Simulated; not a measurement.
## Molecular dynamics of ClH$_{5}$OSi$_{2}$

Input:

```yaml
crystal:
  periodic: [false, false, false]
  atoms:
    - { symbol: Si, position_ang: [0.055975, 0.093384, 0.048514] }
    - { symbol: Cl, position_ang: [0.314474, 0.677585, 2.019706] }
    - { symbol: H, position_ang: [1.387231, -0.120825, -0.532767] }
    - { symbol: H, position_ang: [-0.668373, 1.169122, -0.641415] }
    - { symbol: O, position_ang: [-0.802408, -1.282914, 0.000791] }
    - { symbol: Si, position_ang: [-1.750728, -2.557768, 0.438578] }
    - { symbol: H, position_ang: [-1.52177, -2.888613, 1.860282] }
    - { symbol: H, position_ang: [-3.171707, -2.206089, 0.235731] }
    - { symbol: H, position_ang: [-1.404093, -3.719181, -0.404621] }
basis:
  gaussian: { orbitals: def2-SVP }
hamiltonian:
  xc: hf
md:
  timestep: 0.25
  n_steps: 300
  ensemble: nvt_langevin
  temperature: 500.0
  initial_velocities: maxwell_boltzmann
  seed: 832559
  friction: 0.02
```

Launched with:

```bash
$ dft run input.yaml --threads 1 --pin off --max-ram 2048MiB --backend cpu --events-out ev --progress --plain --runs-dir out
```

It starts from a relaxed structure.

Output, in part (one step line in 6, the closing report, with atoms numbered from 0):

```
md step     0: t =     0.00 fs  T =   444.4 K  F+E_penalty+E_count = -30337.69551122 eV  E_kin = 0.517040 eV  (26 SCF iters)
md step     6: t =     1.50 fs  T =   462.9 K  F+E_penalty+E_count = -30337.64077538 eV  E_kin = 0.538549 eV  (22 SCF iters)
md step    12: t =     3.00 fs  T =   323.8 K  F+E_penalty+E_count = -30337.55167257 eV  E_kin = 0.376704 eV  (22 SCF iters)
md step    18: t =     4.50 fs  T =   292.9 K  F+E_penalty+E_count = -30337.49726066 eV  E_kin = 0.340744 eV  (22 SCF iters)
md step    24: t =     6.00 fs  T =   217.0 K  F+E_penalty+E_count = -30337.45434456 eV  E_kin = 0.252428 eV  (22 SCF iters)
md step    30: t =     7.50 fs  T =   157.4 K  F+E_penalty+E_count = -30337.40628437 eV  E_kin = 0.183052 eV  (22 SCF iters)
md step    36: t =     9.00 fs  T =   130.3 K  F+E_penalty+E_count = -30337.37778080 eV  E_kin = 0.151601 eV  (22 SCF iters)
md step    42: t =    10.50 fs  T =   110.8 K  F+E_penalty+E_count = -30337.41068391 eV  E_kin = 0.128862 eV  (22 SCF iters)
md step    48: t =    12.00 fs  T =   185.3 K  F+E_penalty+E_count = -30337.48201391 eV  E_kin = 0.215509 eV  (27 SCF iters)
md step    54: t =    13.50 fs  T =   291.6 K  F+E_penalty+E_count = -30337.54310317 eV  E_kin = 0.339207 eV  (22 SCF iters)
md step    60: t =    15.00 fs  T =   385.1 K  F+E_penalty+E_count = -30337.56217584 eV  E_kin = 0.447973 eV  (22 SCF iters)
md step    66: t =    16.50 fs  T =   394.8 K  F+E_penalty+E_count = -30337.53802694 eV  E_kin = 0.459341 eV  (22 SCF iters)
md step    72: t =    18.00 fs  T =   432.4 K  F+E_penalty+E_count = -30337.48517341 eV  E_kin = 0.502984 eV  (22 SCF iters)
md step    78: t =    19.50 fs  T =   434.0 K  F+E_penalty+E_count = -30337.42894179 eV  E_kin = 0.504899 eV  (22 SCF iters)
md step    84: t =    21.00 fs  T =   378.3 K  F+E_penalty+E_count = -30337.36216958 eV  E_kin = 0.440090 eV  (22 SCF iters)
md step    90: t =    22.50 fs  T =   331.7 K  F+E_penalty+E_count = -30337.27362478 eV  E_kin = 0.385856 eV  (22 SCF iters)
md step    96: t =    24.00 fs  T =   293.4 K  F+E_penalty+E_count = -30337.18935566 eV  E_kin = 0.341274 eV  (22 SCF iters)
md step   102: t =    25.50 fs  T =   291.8 K  F+E_penalty+E_count = -30337.17168100 eV  E_kin = 0.339473 eV  (22 SCF iters)
md step   108: t =    27.00 fs  T =   371.3 K  F+E_penalty+E_count = -30337.24744561 eV  E_kin = 0.431982 eV  (22 SCF iters)
md step   114: t =    28.50 fs  T =   449.2 K  F+E_penalty+E_count = -30337.32203890 eV  E_kin = 0.522574 eV  (22 SCF iters)
md step   120: t =    30.00 fs  T =   456.2 K  F+E_penalty+E_count = -30337.32899454 eV  E_kin = 0.530737 eV  (22 SCF iters)
md step   126: t =    31.50 fs  T =   351.9 K  F+E_penalty+E_count = -30337.32414479 eV  E_kin = 0.409324 eV  (22 SCF iters)
md step   132: t =    33.00 fs  T =   446.8 K  F+E_penalty+E_count = -30337.38572375 eV  E_kin = 0.519771 eV  (22 SCF iters)
md step   138: t =    34.50 fs  T =   597.5 K  F+E_penalty+E_count = -30337.46554230 eV  E_kin = 0.695121 eV  (22 SCF iters)
md step   144: t =    36.00 fs  T =   561.7 K  F+E_penalty+E_count = -30337.47514660 eV  E_kin = 0.653445 eV  (22 SCF iters)
md step   150: t =    37.50 fs  T =   413.4 K  F+E_penalty+E_count = -30337.41259519 eV  E_kin = 0.480947 eV  (22 SCF iters)
md step   156: t =    39.00 fs  T =   373.1 K  F+E_penalty+E_count = -30337.36623562 eV  E_kin = 0.434045 eV  (22 SCF iters)
md step   162: t =    40.50 fs  T =   325.0 K  F+E_penalty+E_count = -30337.34359360 eV  E_kin = 0.378126 eV  (22 SCF iters)
md step   168: t =    42.00 fs  T =   335.0 K  F+E_penalty+E_count = -30337.30786882 eV  E_kin = 0.389773 eV  (22 SCF iters)
md step   174: t =    43.50 fs  T =   261.5 K  F+E_penalty+E_count = -30337.19828201 eV  E_kin = 0.304215 eV  (22 SCF iters)
md step   180: t =    45.00 fs  T =   253.1 K  F+E_penalty+E_count = -30337.16155804 eV  E_kin = 0.294444 eV  (22 SCF iters)
md step   186: t =    46.50 fs  T =   452.4 K  F+E_penalty+E_count = -30337.29322010 eV  E_kin = 0.526314 eV  (22 SCF iters)
md step   192: t =    48.00 fs  T =   549.2 K  F+E_penalty+E_count = -30337.41382515 eV  E_kin = 0.638855 eV  (22 SCF iters)
md step   198: t =    49.50 fs  T =   612.3 K  F+E_penalty+E_count = -30337.41129297 eV  E_kin = 0.712327 eV  (27 SCF iters)
md step   204: t =    51.00 fs  T =   521.3 K  F+E_penalty+E_count = -30337.36749177 eV  E_kin = 0.606393 eV  (22 SCF iters)
md step   210: t =    52.50 fs  T =   482.9 K  F+E_penalty+E_count = -30337.35115738 eV  E_kin = 0.561820 eV  (22 SCF iters)
md step   216: t =    54.00 fs  T =   428.1 K  F+E_penalty+E_count = -30337.37804126 eV  E_kin = 0.498043 eV  (22 SCF iters)
md step   222: t =    55.50 fs  T =   444.4 K  F+E_penalty+E_count = -30337.38517720 eV  E_kin = 0.516970 eV  (22 SCF iters)
md step   228: t =    57.00 fs  T =   442.3 K  F+E_penalty+E_count = -30337.31186497 eV  E_kin = 0.514488 eV  (22 SCF iters)
md step   234: t =    58.50 fs  T =   317.7 K  F+E_penalty+E_count = -30337.15724633 eV  E_kin = 0.369580 eV  (22 SCF iters)
md step   240: t =    60.00 fs  T =   395.2 K  F+E_penalty+E_count = -30337.15373164 eV  E_kin = 0.459714 eV  (22 SCF iters)
md step   246: t =    61.50 fs  T =   531.7 K  F+E_penalty+E_count = -30337.27862978 eV  E_kin = 0.618526 eV  (22 SCF iters)
md step   252: t =    63.00 fs  T =   532.5 K  F+E_penalty+E_count = -30337.34659098 eV  E_kin = 0.619433 eV  (22 SCF iters)
md step   258: t =    64.50 fs  T =   520.3 K  F+E_penalty+E_count = -30337.31273166 eV  E_kin = 0.605325 eV  (22 SCF iters)
md step   264: t =    66.00 fs  T =   551.3 K  F+E_penalty+E_count = -30337.28878258 eV  E_kin = 0.641397 eV  (22 SCF iters)
md step   270: t =    67.50 fs  T =   584.4 K  F+E_penalty+E_count = -30337.33543333 eV  E_kin = 0.679863 eV  (22 SCF iters)
md step   276: t =    69.00 fs  T =   649.2 K  F+E_penalty+E_count = -30337.39568376 eV  E_kin = 0.755238 eV  (22 SCF iters)
md step   282: t =    70.50 fs  T =   611.8 K  F+E_penalty+E_count = -30337.34291174 eV  E_kin = 0.711730 eV  (22 SCF iters)
md step   288: t =    72.00 fs  T =   476.2 K  F+E_penalty+E_count = -30337.15301981 eV  E_kin = 0.553955 eV  (22 SCF iters)
md step   294: t =    73.50 fs  T =   365.5 K  F+E_penalty+E_count = -30337.04360298 eV  E_kin = 0.425183 eV  (22 SCF iters)
md step   300: t =    75.00 fs  T =   395.4 K  F+E_penalty+E_count = -30337.05138919 eV  E_kin = 0.459990 eV  (27 SCF iters)
Total energy: -30337.05138919 eV, -1114.8660753609 hartree
Atom 0 at     0.000755    -0.083073     0.147136 Å, force     0.453065    -0.662367    -0.633430 eV/Å
Atom 1 at     0.375584     0.765195     2.037283 Å, force    -0.380772    -0.464394    -0.854238 eV/Å
Atom 2 at     1.107893    -0.973427    -0.270930 Å, force     0.349937     0.369999     0.481791 eV/Å
Atom 3 at    -0.137245     0.940175    -0.886162 Å, force    -0.187578     0.432524     0.280343 eV/Å
Atom 4 at    -1.278308    -1.113859     0.024230 Å, force     0.323181     1.461974     0.708444 eV/Å
Atom 5 at    -1.573839    -2.660685     0.430632 Å, force     2.246162    -1.526698     1.019802 eV/Å
Atom 6 at    -1.373625    -2.935478     1.899932 Å, force    -1.124638     0.541930    -0.195935 eV/Å
Atom 7 at    -2.766347    -2.967236    -0.283831 Å, force    -1.024918    -0.621138    -0.073337 eV/Å
Atom 8 at    -0.393566    -3.573999     0.103242 Å, force    -0.654438     0.468169    -0.733440 eV/Å
Dipole moment:    -0.123218    -0.098080    -0.173659 e Å
```

The run went to its last step. A run of 0.075 ps of so small a system gives no equilibrium averages.

The same pairs are bonded in the first frame and the last. Pairs count as bonded within 1.25 times the sum of covalent radii (0.12 Å more for H–H).

Last frame:

```xyz
9
Properties=species:S:1:pos:R:3
Si 0.001 -0.083 0.147
Cl 0.376 0.765 2.037
H 1.108 -0.973 -0.271
H -0.137 0.940 -0.886
O -1.278 -1.114 0.024
Si -1.574 -2.661 0.431
H -1.374 -2.936 1.900
H -2.766 -2.967 -0.284
H -0.394 -3.574 0.103
```

The run took 6.5 min on 1 thread of Arm Neoverse V2 (shared host), peak memory 0.17 GiB.
